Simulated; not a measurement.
Calculated with an electronic-structure code (gas phase, PBE0-D4/def2-TZVP geometries, no zero-point term in ΔE). CCSD(T)/CBS is the MP2 limit (def2-TZVPP, def2-QZVPP) plus CCSD(T) − MP2 in def2-TZVPP, frozen cores. DFT in def2-TZVPP. For Ge outer-core shells are correlated without core-valence functions, which leaves a few kJ/mol of doubt a bond. Scalar relativity is left out up to krypton. One conformer a species, not always the lowest.

`C[N]([GeH3])BF` + `OCF` → `FBOCF` + `C[NH][GeH3]`  (ligand exchange at a B–N bond)

Is it downhill or uphill in electronic energy at CCSD(T)/CBS, and by how much? (Estimate.)

Computed: Uphill: ΔE = +1.9 kcal/mol.

What do these levels give: r2SCAN-D4, PBE-QIDH, LC-ωPBE, RPA@PBE/def2-TZVPP, MP2/def2-SVP, CCSD(T)/def2-TZVPP? (Best estimate.)

The program gave: r2SCAN-D4 1.6, PBE-QIDH 1.8, LC-ωPBE 1.4, RPA@PBE/def2-TZVPP 1.9, MP2/def2-SVP 0.9, CCSD(T)/def2-TZVPP 2.0 kcal/mol.

Largest T1 diagnostic among the species: 0.013.

Leaving LDA and LC-ωPBE aside and taking each functional with its dispersion term where it has one, the values, not all of them listed here, spread over 2.0 kcal/mol, from B97M-V to revPBE-D4. LDA lies +1.4 kcal/mol from PBE without D4. The D4 term adds +1.1 kcal/mol with B3LYP and +0.6 kcal/mol with PBE0; it sums over pairs of atoms, weighted by their polarisabilities, and B3LYP, whose exchange is more repulsive, gets the larger term. At CCSD(T), def2-SVP lies −1.2 kcal/mol from the extrapolated value and def2-TZVPP +0.1 kcal/mol.

B3LYP here is the variant with VWN-RPA as its local correlation; programs differ in this.

Wall-clock times of runs on species here (6 to 12 atoms): revPBE-D4/def2-TZVPP single point (4 runs), 0.7 to 3.4 s each; PBE0-D4/def2-TZVPP single point (4 runs), 0.9 to 4.8 s each; MP2/def2-QZVPP single point (4 runs), 4.3 to 35 s each; CCSD(T)/def2-TZVPP single point (4 runs), 7.5 s to 3.3 min each. They ran on 2 to 4 threads of Arm Neoverse N1 or Intel Xeon Platinum 8488C (where recorded). Some hosts were shared, so the times are rough. The program was a development build.
